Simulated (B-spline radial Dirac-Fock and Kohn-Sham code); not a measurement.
# Np⁴⁵⁺: scattering cross sections and density moments

System: Np⁴⁵⁺ in the configuration [Kr] 4d10 4f2.

Level of theory: relativistic Hartree-Fock (Dirac-Fock) wave functions, averaged over the configuration; a radial finite-basis atomic code.

| Quantity | Value |
| --- | --- |
| Sum of ⟨r⟩ | 9.220 bohr |
| Sum of ⟨r²⟩ | 2.667 bohr² |
| Sum of ⟨1/r⟩ | 728.17 per bohr |
| Langevin diamagnetic susceptibility | -2.11 × 10⁻⁶ cm³/mol |
| Lamb shielding (α²/3)Σ⟨1/r⟩ | 12930 ppm |

Coherent scattering is the Thomson cross section weighted by f₀², without anomalous dispersion; incoherent scattering is Klein-Nishina weighted by S. The Lamb formula is the non-relativistic shielding expression. Electron correlation is left out. A dash stands where the photon energy is too low for the approximation behind that column; near and below the binding energies the other columns are rough too.

```
hν (keV)  coherent (b)  incoherent (b)  incoherent per electron (b)
       2          1517               –                            –
       5          1436               –                            –
      10          1205               –                            –
 17.4793         835.3           5.694                        0.119
      20         735.7           6.649                        0.139
     100         86.25           16.81                        0.350
     200         26.69           16.63                        0.347
     500         5.073           13.15                        0.274
```

Incoherent scattering overtakes coherent scattering between 200 and 500 keV.

Values without a named source are computed, but for edge energies of neutral atoms, which are taken from tables.
